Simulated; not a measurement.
Species: Ir3+. Configuration: [Xe] 4f14 5d6.

Method: Dirac Kohn-Sham, PBEsol, spin-unpolarised, spherical densities, point nucleus; open shells fill j = l - 1/2 first; computed with a radial shooting solver on a logarithmic mesh with Libxc functionals.

Energy parts (eV):
| part | energy |
|---|---|
| total | -485748.08 |
| kinetic | 553702.41 |
| electron-nucleus | -1217167.68 |
| Hartree | 187047.36 |
| exchange-correlation | -9330.17 |

Orbitals (lengths in bohr, moments of r in powers of bohr):
| orbital | occ. | eigenvalue (eV) | <r^4> | small-component weight |
|---|---|---|---|---|
| 1s1/2 | 2 | -76025.45 | 4.811e-07 | 8.50e-02 |
| 2s1/2 | 2 | -13315.46 | 0.00007085 | 1.94e-02 |
| 2p1/2 | 2 | -12756.15 | 0.00004235 | 1.95e-02 |
| 2p3/2 | 4 | -11129.24 | 0.00006396 | 1.74e-02 |
| 3s1/2 | 2 | -3137.913 | 0.002593 | 6.44e-03 |
| 3p1/2 | 2 | -2887.535 | 0.002273 | 6.38e-03 |
| 3p3/2 | 4 | -2531.344 | 0.003082 | 5.79e-03 |
| 3d3/2 | 4 | -2113.513 | 0.002062 | 5.68e-03 |
| 3d5/2 | 6 | -2036.529 | 0.002261 | 5.52e-03 |
| 4s1/2 | 2 | -693.7030 | 0.05941 | 2.16e-03 |
| 4p1/2 | 2 | -588.1375 | 0.06403 | 2.07e-03 |
| 4p3/2 | 4 | -503.7961 | 0.08650 | 1.84e-03 |
| 4d3/2 | 4 | -330.8356 | 0.1064 | 1.64e-03 |
| 4d5/2 | 6 | -315.1811 | 0.1168 | 1.58e-03 |
| 5s1/2 | 2 | -128.9811 | 1.666 | 5.22e-04 |
| 5p1/2 | 2 | -95.7092 | 2.416 | 4.43e-04 |
| 4f5/2 | 6 | -95.1225 | 0.2550 | 1.20e-03 |
| 4f7/2 | 8 | -92.0002 | 0.2712 | 1.17e-03 |
| 5p3/2 | 4 | -81.9347 | 3.421 | 3.78e-04 |
| 5d3/2 | 4 | -37.5453 | 12.02 | 2.16e-04 |
| 5d5/2 | 2 | -36.0965 | 13.50 | 2.04e-04 |
| 6s1/2 | 0 | -31.2617 | 58.56 | 9.75e-05 |
| 6p1/2 | 0 | -23.7827 | 106.6 | 7.37e-05 |
| 6p3/2 | 0 | -21.8893 | 140.6 | 6.55e-05 |

The highest occupied level is 5d5/2 at -36.096 eV. Summed over all electrons, <r^2> = 37.19 bohr^2, which gives a Langevin (diamagnetic) susceptibility term of -29.5 x 10^-6 cm^3/mol.

Run on one thread of a shared host, so times are rough (Arm Neoverse N1): 0.27 s of CPU time, 0.27 s wall, 15 iterations on 2546 mesh points.
